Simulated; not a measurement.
Reaction (ligand exchange at the Si–C bond): `C[N]1[AlH][CH]1[SiH3]` + `O[Si]1(Cl)CO1` → `[SiH3]O[Si]1(Cl)CO1` + `C[N]1[CH2][AlH]1`

Calculated with an electronic-structure code (gas phase, PBE0-D4/def2-TZVP geometries, no zero-point term in ΔE). CBS: MP2 limit from def2 TZ/QZ plus the TZ coupled-cluster correction, frozen cores. Each species was taken in one conformer, which may not be the lowest.

`C[N]1[AlH][CH]1[SiH3]`:

```xyz
13

C    -1.649   -0.416    0.784
N    -0.940    0.401   -0.141
Al   -0.369    1.652   -1.173
C     0.298   -0.124   -0.841
Si    1.831   -0.402    0.171
H    -2.023   -1.335    0.311
H    -1.020   -0.720    1.631
H    -2.508    0.130    1.182
H    -0.589    3.104   -1.727
H     0.091   -0.921   -1.568
H     1.773   -1.546    1.132
H     2.990   -0.649   -0.733
H     2.113    0.826    0.974
```

`O[Si]1(Cl)CO1`:

```xyz
8

O    -1.906    0.257    0.073
Si   -0.414   -0.291    0.387
Cl   -0.653   -1.923    1.546
C     1.079    0.008   -0.550
O     0.781    0.762    0.734
H    -1.969    1.129   -0.325
H     1.120    0.677   -1.408
H     1.963   -0.618   -0.457
```

`[SiH3]O[Si]1(Cl)CO1`:

Z-matrix (Å, degrees):
```
Si
O 1 1.648
H 1 1.482 2 108.3
H 1 1.481 2 108.0 3 -119.3
H 1 1.483 2 109.8 3 120.3
Si 2 1.601 1 150.2 3 -110.7
C 6 1.783 2 124.6 1 161.3
Cl 6 2.028 2 109.3 1 2.4
O 6 1.627 2 119.2 1 -136.0
H 7 1.088 6 122.3 2 5.6
H 7 1.087 6 122.9 2 -160.3
```

`C[N]1[CH2][AlH]1`:

```xyz
10

C    -0.114    1.322   -0.486
N     0.094    0.137    0.274
C    -0.151   -1.212   -0.338
Al    0.447   -1.047    1.475
H     0.113    2.206    0.116
H     0.525    1.349   -1.381
H    -1.156    1.406   -0.830
H    -1.194   -1.405   -0.612
H     0.515   -1.463   -1.171
H     0.922   -1.294    2.953
```

```csv
species,MP2/def2-TZVPP energy (Eh)
`C[N]1[AlH][CH]1[SiH3]`,-666.45847
`O[Si]1(Cl)CO1`,-938.91145
`[SiH3]O[Si]1(Cl)CO1`,-1229.18134
`C[N]1[CH2][AlH]1`,-376.22531
```

**Question.** Work out ΔE.

**Answer.** ΔE = (-1229.18134) + (-376.22531) − (-666.45847) − (-938.91145) = -0.03673 Eh = -96.4 kJ/mol. CCSD(T)/CBS gives -96.7 kJ/mol.

Largest T1 diagnostic among the species: 0.015.

The D4 term adds +3.1 kJ/mol with B3LYP and +1.5 kJ/mol with PBE0; it sums over pairs of atoms, weighted by their polarisabilities, and B3LYP, whose exchange is more repulsive, gets the larger term. From PBE to PBE0 (25 % exact exchange), in def2-TZVPP and without D4, ΔE moves by −5.8 kJ/mol.

B3LYP here is the variant with VWN-RPA as its local correlation; programs differ in this.

Wall-clock times of runs on species here (8 to 13 atoms): PBE0-D4/def2-TZVPP single point (4 runs), 2.9 to 5 s each; PBE0-D4/def2-TZVP relaxation (4 runs), 29 s to 1.9 min each; PBE0-D4/def2-TZVP vibrational analysis (3 runs), 2.3 to 4.5 min each; CCSD(T)/def2-TZVPP single point (4 runs), 74 s to 5 min each. They ran on 2 to 4 threads of Arm Neoverse V2 (where recorded). Some hosts were shared, and the program was a development build.
